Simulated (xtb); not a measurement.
xtb input (GFN1-xTB):

```bash
xtb mol.xyz --gfn 1 --opt tight --chrg 0 --uhf 0
```
mol.xyz:
```
6

Cl     1.67396132     0.34604040    -0.06080254
C      0.60093478    -0.99847587    -0.02298582
C     -0.72031732    -0.91602633     0.02537229
Cl    -1.61799549     0.55146701     0.05968378
H      1.09109596    -1.96072980    -0.04188706
H     -1.32621992    -1.80988304     0.04658721
```

Output:

```
-----------------------------------------------------------
     |                   =====================                   |
     |                           x T B                           |
     |                   =====================                   |
     |                         S. Grimme                         |
     |          Mulliken Center for Theoretical Chemistry        |
     |                    University of Bonn                     |
      -----------------------------------------------------------

   xtb is free software: you can redistribute it and/or modify it under
   the terms of the GNU Lesser General Public License as published by
   the Free Software Foundation, either version 3 of the License, or
   (at your option) any later version.

   xtb is distributed in the hope that it will be useful,
   but WITHOUT ANY WARRANTY; without even the implied warranty of
   MERCHANTABILITY or FITNESS FOR A PARTICULAR PURPOSE.  See the
   GNU Lesser General Public License for more details.

   Cite this work as:
   * C. Bannwarth, E. Caldeweyher, S. Ehlert, A. Hansen, P. Pracht,
     J. Seibert, S. Spicher, S. Grimme, WIREs Comput. Mol. Sci., 2020, 11,
     e01493. DOI: 10.1002/wcms.1493

   for GFN2-xTB:
   * C. Bannwarth, S. Ehlert and S. Grimme., J. Chem. Theory Comput., 2019,
     15, 1652-1671. DOI: 10.1021/acs.jctc.8b01176
   for GFN1-xTB:
   * S. Grimme, C. Bannwarth, P. Shushkov, J. Chem. Theory Comput., 2017,
     13, 1989-2009. DOI: 10.1021/acs.jctc.7b00118
   for GFN0-xTB:
   * P. Pracht, E. Caldeweyher, S. Ehlert, S. Grimme, ChemRxiv, 2019, preprint.
     DOI: 10.26434/chemrxiv.8326202.v1
   for GFN-FF:
   * S. Spicher and S. Grimme, Angew. Chem. Int. Ed., 2020, 59, 15665-15673.
     DOI: 10.1002/anie.202004239

   for ALPB and GBSA implicit solvation:
   * S. Ehlert, M. Stahn, S. Spicher, S. Grimme, J. Chem. Theory Comput.,
     2021, 17, 4250-4261. DOI: 10.1021/acs.jctc.1c00471

   for ddCOSMO and CPCM-X implicit solvation:
   * M. Stahn, S. Ehlert, S. Grimme, J. Phys. Chem. A,
     2023, XX, XXXX-XXXX. DOI: 10.1021/acs.jpca.3c04382

   for DFT-D4:
   * E. Caldeweyher, C. Bannwarth and S. Grimme, J. Chem. Phys., 2017,
     147, 034112. DOI: 10.1063/1.4993215
   * E. Caldeweyher, S. Ehlert, A. Hansen, H. Neugebauer, S. Spicher,
     C. Bannwarth and S. Grimme, J. Chem. Phys., 2019, 150, 154122.
     DOI: 10.1063/1.5090222
   * E. Caldeweyher, J.-M. Mewes, S. Ehlert and S. Grimme, Phys. Chem. Chem. Phys.
     2020, 22, 8499-8512. DOI: 10.1039/D0CP00502A

   for sTDA-xTB:
   * S. Grimme and C. Bannwarth, J. Chem. Phys., 2016, 145, 054103.
     DOI: 10.1063/1.4959605

   in the mass-spec context:
   * V. Asgeirsson, C. Bauer and S. Grimme, Chem. Sci., 2017, 8, 4879.
[...]
         :: repulsion energy           0.102575959667 Eh    ::
         :: dispersion energy         -0.002116091313 Eh    ::
         :: halogen bond corr.         0.000000000000 Eh    ::
         :: add. restraining           0.000000000000 Eh    ::
         :: total charge               0.000000000000 e     ::
         :::::::::::::::::::::::::::::::::::::::::::::::::::::

           -------------------------------------------------
          |                Property Printout                |
           -------------------------------------------------

    * Orbital Energies and Occupations

         #    Occupation            Energy/Eh            Energy/eV
      -------------------------------------------------------------
         1        2.0000           -0.9173721             -24.9630
         2        2.0000           -0.9168475             -24.9487
         3        2.0000           -0.6769668             -18.4212
         4        2.0000           -0.6206428             -16.8885
         5        2.0000           -0.5886493             -16.0180
         6        2.0000           -0.5527701             -15.0416
         7        2.0000           -0.5263519             -14.3228
         8        2.0000           -0.5170946             -14.0709
         9        2.0000           -0.4857237             -13.2172
        10        2.0000           -0.4624795             -12.5847
        11        2.0000           -0.4618017             -12.5663
        12        2.0000           -0.4261870             -11.5971 (HOMO)
        13                         -0.2660100              -7.2385 (LUMO)
        14                         -0.1982526              -5.3947
        15                         -0.1788885              -4.8678
        16                         -0.1206837              -3.2840
        17                         -0.0977148              -2.6590
        18                         -0.0479652              -1.3052
        19                         -0.0467058              -1.2709
        20                         -0.0456881              -1.2432
        21                         -0.0442318              -1.2036
        22                         -0.0423210              -1.1516
        23                         -0.0381603              -1.0384
       ...                                ...                  ...
        30                          0.5867067              15.9651
      -------------------------------------------------------------
                  HL-Gap            0.1601771 Eh            4.3586 eV
             Fermi-level           -0.3460985 Eh           -9.4178 eV

  Mulliken/CM5 charges         n(s)   n(p)   n(d)
     1Cl   -0.09333 -0.09683   1.941  5.161 -0.008
     2C     0.04860 -0.00423   1.054  2.897  0.000
     3C     0.04860 -0.00423   1.054  2.897  0.000
Note: The following floating-point exceptions are signalling: IEEE_DENORMAL
normal termination of xtb
     4Cl   -0.09333 -0.09683   1.941  5.161 -0.008
     5H     0.04473  0.10106   0.955  0.000  0.000
     6H     0.04473  0.10106   0.955  0.000  0.000

Wiberg/Mayer (AO) data.
largest (>0.10) Wiberg bond orders for each atom

 ---------------------------------------------------------------------------
     #   Z sym  total        # sym  WBO       # sym  WBO       # sym  WBO
 ---------------------------------------------------------------------------
     1  17 Cl   1.146 --     2 C    1.015
     2   6 C    3.947 --     3 C    1.876     1 Cl   1.015     5 H    0.970
     3   6 C    3.947 --     2 C    1.876     4 Cl   1.015     6 H    0.970
     4  17 Cl   1.146 --     3 C    1.015
     5   1 H    1.009 --     2 C    0.970
     6   1 H    1.009 --     3 C    0.970
 ---------------------------------------------------------------------------

Topologies differ in total number of bonds
Writing topology from bond orders to xtbtopo.mol

 dipole moment from electron density (au)
     X       Y       Z
  -0.0550  -0.8823   0.0011  total (Debye):    2.247

           -------------------------------------------------
          |                Geometry Summary                 |
           -------------------------------------------------

      molecular mass/u    :       96.9432285
   center of mass at/Å    :        0.0034825       0.0558483      -0.0000696
  moments of inertia/u·Å² :        0.4393818E+02   0.2008123E+03   0.2447505E+03
rotational constants/cm⁻¹ :        0.3836670E+00   0.8394721E-01   0.6887681E-01

 * 5 selected distances

     #   Z          #   Z                                           value/Å
     1  17 Cl       2   6 C                                       1.7149090
     2   6 C        3   6 C                                       1.3242333
     3   6 C        4  17 Cl                                      1.7149090 (max)
     2   6 C        5   1 H                                       1.0828589
     3   6 C        6   1 H                                       1.0828589 (min)

 * 3 distinct bonds (by element types)

   Z      Z             #   av. dist./Å        max./Å        min./Å
   1 H    6 C           2     1.0828589     1.0828589     1.0828589
   6 C    6 C           1     1.3242333     1.3242333     1.3242333
   6 C   17 Cl          2     1.7149090     1.7149090     1.7149090

optimized geometry written to: xtbopt.xyz

           -------------------------------------------------
          | TOTAL ENERGY              -13.772670997179 Eh   |
          | GRADIENT NORM               0.000164789617 Eh/α |
          | HOMO-LUMO GAP               4.358639470543 eV   |
           -------------------------------------------------

------------------------------------------------------------------------
------------------------------------------------------------------------
 total:
 SCF:
 ANC optimizer:
```
